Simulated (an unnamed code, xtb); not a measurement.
## C5H5BO2: which of two isomers lies lower

Structure X: `Bc1ccoc1C=O`, a singlet. Structure Y: `Bc1ccc(C=O)o1`, a singlet. Both are isolated molecules in the gas phase, relaxed with PBE0-D3(BJ)/def2-SVP; each stands in its lowest conformer found.

Quicker runs give these differences E(Y) − E(X): GFN2-xTB −18.8 kJ/mol; HF/STO-3G −15.5 kJ/mol (at GFN2-xTB geometries); r2SCAN-D4/def2-SVP −18.9 kJ/mol (at GFN2-xTB geometries).

Estimate E(Y) − E(X) at the level CCSD(T)/def2-SVP + ΔMP2/def2-TZVPP.

Calculated at CCSD(T)/def2-SVP + ΔMP2/def2-TZVPP: E(Y) − E(X) = −13.7 kJ/mol, so structure Y lies lower.

The same difference at several levels:

```csv
level,geometry,E(Y) − E(X) (kJ/mol),departure from the last row (kJ/mol),"job, with rough time for the two"
GFN2-xTB,GFN2-xTB,−18.8,−5.1,optimisation
HF/STO-3G,GFN2-xTB,−15.5,−1.8,"single point, 3.5 s"
r2SCAN-D4/def2-SVP,GFN2-xTB,−18.9,−5.2,"single point, 18 s"
PBE0-D3(BJ)/def2-SVP,PBE0-D3(BJ)/def2-SVP,−16.9,−3.2,"optimisation, 3.2 min"
HF/def2-SVP,PBE0-D3(BJ)/def2-SVP,−14.2,−0.5,part of the CCSD(T) run
MP2/def2-SVP,PBE0-D3(BJ)/def2-SVP,−15.7,−2.0,part of the CCSD(T) run
CCSD(T)/def2-SVP,PBE0-D3(BJ)/def2-SVP,−15.0,−1.3,single point
CCSD(T)/def2-SVP + ΔMP2/def2-TZVPP,PBE0-D3(BJ)/def2-SVP,−13.7,,"single point, 4.1 min"
```

As drawn, both hold the same kinds of bond in the same numbers.

The levels shown agree on the order. The largest departure from CCSD(T)/def2-SVP + ΔMP2/def2-TZVPP is that of r2SCAN-D4/def2-SVP, 5.2 kJ/mol. The last row adds to CCSD(T) the change of the MP2 difference between the two basis sets, here +1.3 kJ/mol.

With thermal terms from frequencies at re-optimised GFN2-xTB minima (ideal gas, soft modes damped towards free rotors, one conformer each, 298.15 K, 1 atm): on the last row, ΔE + ΔZPE = −13.5, ΔH = −13.8, ΔG = −12.7 kJ/mol.

The correlated steps freeze 8 core orbitals. Run with the unnamed code, xtb 6.7.1; the last row on 2 threads of Intel(R) Xeon(R) Processor @ 2.50GHz (Skylake/Cascade Lake) on a shared host.
